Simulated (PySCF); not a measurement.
The PySCF input:
```python
from pyscf import gto, scf, dft

mol = gto.M(
    atom='''
Sb    0.00000000    0.00000000    0.00000000
''',
    basis='def2-svpd',
    ecp={'Sb': 'def2-svpd'},
    spin=3,
    verbose=4,
)

mf = dft.UKS(mol)
mf.xc = 'b3lyp'
mf = mf.density_fit(auxbasis='def2-universal-jkfit')
mf.kernel()
```

Problem. What does this run give for the <S^2>, dipole moment, total energy, HOMO energy, number of basis functions?

Solution. 
| Item | Result |
|---|---|
| <S^2> | 3.751 |
| dipole moment | 0.00 D |
| total energy | -240.2886 Eh |
| HOMO energy | -6.08 eV |
| number of basis functions | 32 |

These values belong to the state on which the SCF converged, which isn't shown to be the lowest.
